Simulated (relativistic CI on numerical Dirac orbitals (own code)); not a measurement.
**Electric-dipole transitions in Cf71+**

These numbers are calculated, not measured: Dirac-Coulomb-Breit CI, separate exchange-only KLI orbitals for each configuration, model QED, unscaled Slater integrals (own radial code, finite nucleus).

Configuration list (outside the closed core [Ne]): 3s2 3p6 3d9, 3s2 3p5 3d10, 3s 3p6 3d10, 3s2 3p6 3d8 4s, 3s2 3p6 3d8 4p, 3s2 3p4 3d10 4s, 3s2 3p6 3d8 4d, 3s2 3p5 3d9 4s, 3s2 3p6 3d8 4f, 3s2 3p4 3d10 4p, 3s2 3p4 3d10 4d, 3s2 3p5 3d9 4p, 3s2 3p6 3d7 4s2, 3s 3p5 3d10 4s, 3s2 3p6 3d7 4s 4p, 3s2 3p5 3d9 4d, 3s 3p5 3d10 4p, 3s2 3p6 3d8 5s, 3s2 3p6 3d7 4s 4d, 3s2 3p5 3d9 4f, 3s2 3p6 3d7 4p2, 3s 3p6 3d9 4s, 3s2 3p5 3d8 4s2, 3s 3p5 3d10 4d, 3s2 3p6 3d8 5p, 3s2 3p6 3d7 4p 4d, 3p6 3d10 4s, 3s2 3p6 3d8 5d, 3s2 3p5 3d8 4s 4p, 3s 3p6 3d9 4p, 3s2 3p6 3d8 5f, 3s2 3p6 3d8 5g, 3s2 3p6 3d7 4d2, 3p6 3d10 4p, 3s2 3p5 3d8 4s 4d, 3s2 3p5 3d8 4p2. Levels of other configurations are missing.

```tsv
λ vac (nm)	Lower	Upper	A (s⁻¹)	log gf	S velocity/length
0.25144	3s2 3p6 3d9 2D_5/2 [1]	3s2 3p5 3d9 4d 2F°_7/2 [305]	2.06e+14	0.19	0.97
0.25153	3s2 3p6 3d9 2D_5/2 [1]	3s2 3p5 3d9 4d 2D°_5/2 [304]	2.29e+14	0.11	1.00
0.25193	3s2 3p6 3d9 2D_3/2 [2]	3s2 3p5 3d9 4d 2D°_3/2 [364]	3.71e+14	0.15	0.98
0.25202	3s2 3p6 3d9 2D_3/2 [2]	3s2 3p5 3d9 4d 2F°_5/2 [363]	3.25e+14	0.27	0.98
0.25212	3s2 3p6 3d9 2D_3/2 [2]	3s2 3p5 3d9 4d 2P°_1/2 [362]	4.65e+14	-0.05	0.97
0.25228	3s2 3p6 3d9 2D_5/2 [1]	3s2 3p5 3d9 4d 2P°_3/2 [300]	2.24e+14	-0.07	0.97
0.25281	3s2 3p6 3d9 2D_5/2 [1]	3s2 3p5 3d9 4d 2F°_7/2 [295]	1.53e+14	0.07	0.98
0.25349	3s2 3p6 3d9 2D_5/2 [1]	3s2 3p5 3d9 4d 2P°_3/2 [290]	2.49e+14	-0.02	0.95
0.25360	3s2 3p6 3d9 2D_5/2 [1]	3s2 3p5 3d9 4d 2D°_5/2 [288]	1.64e+14	-0.02	0.97
0.26757	3s2 3p6 3d9 2D_3/2 [2]	3s2 3p6 3d8 4f 2F°_5/2 [289]	5.50e+14	0.55	0.96
0.26759	3s2 3p6 3d9 2D_3/2 [2]	3s2 3p5 3d9 4d 2D°_5/2 [288]	1.91e+14	0.09	0.97
0.26812	3s2 3p6 3d9 2D_5/2 [1]	3s2 3p6 3d8 4f 2D°_5/2 [231]	1.13e+15	0.87	0.95
0.26822	3s2 3p6 3d9 2D_5/2 [1]	3s2 3p6 3d8 4f 2F°_7/2 [230]	1.33e+15	1.06	0.97
0.26823	3s2 3p6 3d9 2D_5/2 [1]	3s2 3p6 3d8 4f 2D°_5/2 [229]	1.50e+14	-0.01	0.95
0.26848	3s2 3p6 3d9 2D_5/2 [1]	3s2 3p6 3d8 4f 2P°_3/2 [226]	1.17e+15	0.70	0.95
0.26874	3s2 3p6 3d9 2D_3/2 [2]	3s2 3p6 3d8 4f 2D°_3/2 [282]	8.48e+14	0.56	0.95
0.26878	3s2 3p6 3d9 2D_3/2 [2]	3s2 3p6 3d8 4f 2F°_5/2 [279]	5.54e+14	0.56	0.96
0.28137	3s2 3p6 3d9 2D_3/2 [2]	3s2 3p6 3d8 4f 2P°_1/2 [247]	1.36e+15	0.51	0.95
0.28139	3s2 3p6 3d9 2D_5/2 [1]	3s2 3p6 3d8 4f 2F°_7/2 [177]	4.16e+14	0.60	0.97
0.28146	3s2 3p6 3d9 2D_3/2 [2]	3s2 3p6 3d8 4f 2D°_3/2 [246]	1.14e+15	0.73	0.95
0.28169	3s2 3p6 3d9 2D_3/2 [2]	3s2 3p6 3d8 4f 2F°_5/2 [245]	1.01e+15	0.86	0.96
0.28214	3s2 3p5 3d10 2P°_3/2 [3]	3s2 3p5 3d9 4f 2D_5/2 [382]	8.58e+14	0.79	0.95
0.28224	3s2 3p6 3d9 2D_5/2 [1]	3s2 3p6 3d8 4f 2F°_7/2 [174]	5.80e+14	0.74	0.96
0.28227	3s2 3p6 3d9 2D_5/2 [1]	3s2 3p6 3d8 4f 2D°_5/2 [173]	8.48e+14	0.78	0.95
0.28250	3s2 3p5 3d10 2P°_3/2 [3]	3s2 3p5 3d9 4f 2P_3/2 [381]	8.69e+14	0.62	0.97
0.28331	3s2 3p5 3d10 2P°_3/2 [3]	3s2 3p5 3d9 4f 2P_1/2 [377]	8.31e+14	0.30	0.96
0.28337	3s2 3p6 3d9 2D_5/2 [1]	3s2 3p6 3d8 4f 2D°_3/2 [161]	1.87e+14	-0.05	0.95
0.28352	3s2 3p6 3d9 2D_5/2 [1]	3s2 3p6 3d8 4f 2P°_3/2 [159]	3.71e+14	0.25	0.95
0.31432	3s2 3p6 3d9 2D_5/2 [1]	3s2 3p5 3d9 4s 2F°_7/2 [48]	8.32e+13	-0.01	0.98
1.4869	3s2 3p6 3d8 4p 4D°_7/2 [11]	3s2 3p5 3d9 4p 4P_5/2 [94]	9.30e+12	0.27	0.91
1.4903	3s2 3p6 3d8 4p 2G°_9/2 [12]	3s2 3p5 3d9 4p 2F_7/2 [95]	7.67e+12	0.31	0.90
1.4904	3s2 3p6 3d8 4s 2F_7/2 [7]	3s2 3p5 3d9 4s 2D°_5/2 [52]	8.53e+12	0.23	0.91
1.4926	3s2 3p6 3d8 4s 4F_9/2 [6]	3s2 3p5 3d9 4s 4D°_7/2 [51]	7.44e+12	0.30	0.91
1.7804	3s2 3p6 3d8 4p 2F°_5/2 [14]	3s2 3p6 3d8 4d 2G_7/2 [61]	6.83e+12	0.41	1.03
1.7829	3s2 3p6 3d8 4p 2G°_9/2 [12]	3s2 3p6 3d8 4d 4G_9/2 [58]	3.93e+12	0.27	0.99
1.7881	3s2 3p6 3d8 4p 4G°_7/2 [24]	3s2 3p6 3d8 4d 4H_9/2 [107]	7.29e+12	0.54	1.05
1.7913	3s2 3p6 3d8 4p 2G°_9/2 [12]	3s2 3p6 3d8 4d 2H_11/2 [57]	7.26e+12	0.62	1.06
1.7966	3s2 3p6 3d8 4p 2H°_9/2 [28]	3s2 3p6 3d8 4d 2I_11/2 [114]	7.22e+12	0.62	1.07
1.9509	3s2 3p6 3d8 4s 4F_9/2 [6]	3s2 3p6 3d8 4p 4F°_9/2 [37]	3.35e+12	0.28	0.98
1.9514	3s2 3p6 3d8 4s 2D_5/2 [8]	3s2 3p6 3d8 4p 2F°_7/2 [40]	5.15e+12	0.37	1.02
1.9630	3s2 3p6 3d8 4s 4F_7/2 [16]	3s2 3p6 3d8 4p 4G°_9/2 [63]	5.96e+12	0.54	1.03
1.9646	3s2 3p6 3d8 4s 2F_7/2 [7]	3s2 3p6 3d8 4p 2F°_7/2 [38]	3.61e+12	0.22	0.98
1.9648	3s2 3p6 3d8 4s 4F_9/2 [6]	3s2 3p6 3d8 4p 4G°_11/2 [35]	5.90e+12	0.61	1.04
1.9655	3s2 3p6 3d8 4s 2F_7/2 [7]	3s2 3p6 3d8 4p 2D°_5/2 [36]	4.96e+12	0.24	0.95
1.9715	3s2 3p6 3d8 4s 2G_9/2 [20]	3s2 3p6 3d8 4p 2H°_11/2 [71]	5.86e+12	0.61	1.05
```

Terms are leading LS components. Brackets give the number of a level in order of energy, since labels repeat. The list gives strong lines, with weight on those to low levels, among the lowest 400 of 5278 levels, so that lines to higher ones, which can be the strongest, are missing. Levels whose partners in the same complex of configurations lie outside the list can be far off, and so can their lines. Rates are taken at the computed energies, electric ones in the length gauge. A velocity-to-length ratio far from 1 marks an uncertain rate.

At this charge energies of transitions that change n are usually good to better than 1 %, and those within a shell (Δn = 0) to a few per cent.

LS names give the leading component of a level, which can be under half, so a name can repeat, a term be missing and a line seem to break the LS rules.

Run time: the calculation behind this took 3.6 s (wall time) on one thread (processor not recorded).
